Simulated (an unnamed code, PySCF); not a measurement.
Gas-phase reaction (SMILES): COB(F)OC + 5 [H][H] (H2) → B (BH3) + 2 C (CH4) + F (HF) + 2 O (H2O); energy of full hydrogenation.

Structures are relaxed separately at B3LYP-D3(BJ)/def2-TZVP in the unnamed code, one conformer each, not searched for the lowest. Correlated levels leave the core frozen unless marked. No spin-orbit coupling. No relativistic terms. CBS(X,Y): correlation extrapolated as X^-3; Hartree-Fock from the larger set. Thermal terms are rigid-rotor harmonic-oscillator values from B3LYP-D3(BJ) frequencies (unnamed code or PySCF) at 298.15 K and 1 atm. 1 Eh = 627.5095 kcal/mol.

```json
[
 {"species": "COB(F)OC", "E, CCSD(T)/CBS(cc-pVTZ,cc-pVQZ) (unnamed code) (Eh)": "-354.77759", "E, r2SCAN-D4/def2-TZVPD (unnamed code + dftd4) (Eh)": "-355.08005", "H - E (Eh)": "0.10112"},
 {"species": "[H][H] (H2)", "E, CCSD(T)/CBS(cc-pVTZ,cc-pVQZ) (unnamed code) (Eh)": "-1.17450", "E, r2SCAN-D4/def2-TZVPD (unnamed code + dftd4) (Eh)": "-1.17100", "H - E (Eh)": "0.01336"},
 {"species": "B (BH3)", "E, CCSD(T)/CBS(cc-pVTZ,cc-pVQZ) (unnamed code) (Eh)": "-26.54901", "E, r2SCAN-D4/def2-TZVPD (unnamed code + dftd4) (Eh)": "-26.58581", "H - E (Eh)": "0.03008"},
 {"species": "C (CH4)", "E, CCSD(T)/CBS(cc-pVTZ,cc-pVQZ) (unnamed code) (Eh)": "-40.45816", "E, r2SCAN-D4/def2-TZVPD (unnamed code + dftd4) (Eh)": "-40.49957", "H - E (Eh)": "0.04840"},
 {"species": "F (HF)", "E, CCSD(T)/CBS(cc-pVTZ,cc-pVQZ) (unnamed code) (Eh)": "-100.39146", "E, r2SCAN-D4/def2-TZVPD (unnamed code + dftd4) (Eh)": "-100.44728", "H - E (Eh)": "0.01259"},
 {"species": "O (H2O)", "E, CCSD(T)/CBS(cc-pVTZ,cc-pVQZ) (unnamed code) (Eh)": "-76.37426", "E, r2SCAN-D4/def2-TZVPD (unnamed code + dftd4) (Eh)": "-76.42298", "H - E (Eh)": "0.02495"}
]
```

Q: Work out ΔE and ΔH at 298.15 K at the first level, then ΔH at the second.

A: 
1. ΔE = [(-26.54901) + 2×(-40.45816) + (-100.39146) + 2×(-76.37426)] - [(-354.77759) + 5×(-1.17450)] = 0.04478 Eh = 28.1 kcal/mol at CCSD(T)/CBS(cc-pVTZ,cc-pVQZ).
2. The terms H - E add up to 0.02145 Eh, so ΔH = (0.04478 + (0.02145))×627.5095 = 41.6 kcal/mol.
3. At r2SCAN-D4/def2-TZVPD the same steps give ΔE = 35.7 and ΔH = 49.1 kcal/mol, a shift of +7.5 from the first level.
4. These values are not checked against measurement here, since the tables used lack a sound gas-phase enthalpy of formation for at least one species.
